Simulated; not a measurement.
Consider the ligand exchange at the Al–O bond: `C[O][Al]([NH2])[Cl]` + NH₃ → `[NH2][Al]([NH2])[Cl]` + CH₃OH.

Computed with an electronic-structure code on PBE0-D4/def2-TZVP structures; ΔE is electronic, products minus reactants. CCSD(T)/CBS is the MP2 limit (def2-TZVPP, def2-QZVPP) plus CCSD(T) − MP2 in def2-TZVPP, frozen cores. This one scheme is used for every species. Functionals use def2-TZVPP. Each species was taken in one conformer, which may not be the lowest.

Is it downhill or uphill in electronic energy at CCSD(T)/CBS, and by how much? (Estimate.)

The program gave: Uphill: ΔE = +45.2 kJ/mol.

What do these levels give: PBE0-D4, r2SCANh-D4, B2PLYP, PBE, CCSD/def2-SVP, SCS-MP2/def2-TZVPP? (Best estimate.)

Computed: PBE0-D4 43.7, r2SCANh-D4 46.7, B2PLYP 47.6, PBE 42.8, CCSD/def2-SVP 51.0, SCS-MP2/def2-TZVPP 47.9 kJ/mol.

Largest T1 diagnostic among the species: 0.010.

Leaving LDA and LC-ωPBE aside and taking each functional with its dispersion term where it has one, the values, not all of them listed here, spread over 5.4 kJ/mol, from HSE06-D4 to BHLYP-D4. At CCSD(T), def2-SVP lies +6.2 kJ/mol from the extrapolated value and def2-TZVPP +1.6 kJ/mol.

Wall-clock times of runs on species here (4 to 10 atoms): CCSD(T)/def2-SVP single point (4 runs), 0.51 to 3.6 s each on 2 to 4 threads; CCSD(T)/def2-QZVPP single point (2 runs), 10 to 87 s each on 2 threads. They ran on AMD EPYC 7R13 or Arm Neoverse V1 (where recorded). Some hosts were shared, and the program was a development build.
